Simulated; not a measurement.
`N[SiH2]S[SiH3]` + `BCC(O)=S` → `BC[SiH2]S[SiH3]` + `NC(O)=S`  (formal exchange of groups at the Si–N bond)

Computed with an electronic-structure code on PBE0-D4/def2-TZVP structures; ΔE is electronic, products minus reactants. CBS: MP2 limit from def2 TZ/QZ plus the TZ coupled-cluster correction, frozen cores. DFT in def2-TZVPP. Each species was taken in one conformer, which may not be the lowest.

`N[SiH2]S[SiH3]`:

Cartesian coordinates in Å:
```
N -1.626 -1.872 0.246
Si -0.443 -0.834 -0.414
S -0.747 1.243 0.067
Si 1.309 1.792 0.197
H -1.763 -1.929 1.243
H -2.490 -2.020 -0.250
H -0.498 -1.009 -1.885
H 0.901 -1.189 0.113
H 1.960 1.159 1.372
H 1.344 3.268 0.338
H 2.053 1.393 -1.027
```

`BCC(O)=S`:

```xyz
10

B    -0.470   -1.224    0.496
C     0.276    0.132    0.602
C     0.595    0.890   -0.655
O    -0.364    0.890   -1.580
S     1.991    1.675   -0.897
H    -1.179   -1.473   -0.442
H    -0.420   -2.012    1.389
H     1.138    0.127    1.267
H    -0.501    0.718    1.141
H    -1.067    0.277   -1.320
```

`BC[SiH2]S[SiH3]`:

Cartesian coordinates in Å:
```
B 1.212 0.004 -1.304
C -0.300 0.142 -1.628
Si -1.040 -0.981 -0.321
S 0.411 -1.256 1.249
Si 0.263 0.691 2.125
H 1.792 0.853 -0.691
H 1.831 -0.944 -1.693
H -0.592 -0.287 -2.591
H -0.709 1.147 -1.517
H -2.304 -0.440 0.243
H -1.262 -2.347 -0.853
H 1.620 1.111 2.548
H -0.282 1.650 1.130
H -0.639 0.656 3.303
```

`NC(O)=S`:

```xyz
7

N    -0.977   -0.366   -0.021
C     0.303   -0.009   -0.149
O     0.657    0.863    0.801
S     1.339   -0.550   -1.311
H    -1.366   -1.018   -0.676
H    -1.543    0.012    0.718
H     1.587    1.068    0.638
```

```json
{"level": "PBE0-D4", "ΔE (kJ/mol)": "-35.4"}
{"level": "r2SCAN", "ΔE (kJ/mol)": "-29.8"}
```

(1) What does CCSD(T)/CBS give? (Best estimate.)

Largest T1 diagnostic among the species: 0.016.

Answers

(1) The program gave: -17.3 kJ/mol. The listed levels differ from it by -18.1, -12.5 kJ/mol.

The D4 term adds −8.8 kJ/mol with B3LYP and −4.7 kJ/mol with PBE0; it sums over pairs of atoms, weighted by their polarisabilities, and B3LYP, whose exchange is more repulsive, gets the larger term. In def2-TZVPP, CCSD(T) changes the Hartree–Fock value by −3.4 kJ/mol (the triples alone add −0.9 kJ/mol) and MP2 changes it by −6.0 kJ/mol.

B3LYP here is the variant with VWN-RPA as its local correlation; programs differ in this.

CCSD(T)/CBS has its own doubt, a few kJ/mol and more with outer-core shells, so smaller differences from it don't rank the levels.

Wall-clock times of runs on species here (7 to 14 atoms): PBE0-D4/def2-TZVPP single point (4 runs), 2.6 to 6 s each on 2 to 4 threads; PBE0-D4/def2-TZVP relaxation (4 runs), 23 s to 1.8 min each on 2 to 4 threads; PBE0-D4/def2-TZVP vibrational analysis, 78 s on 2 threads; CCSD(T)/def2-TZVPP single point (4 runs), 47 s to 17 min each on 2 to 4 threads. The processor was Arm Neoverse V1. The hosts were shared with other jobs. The program was a development build.
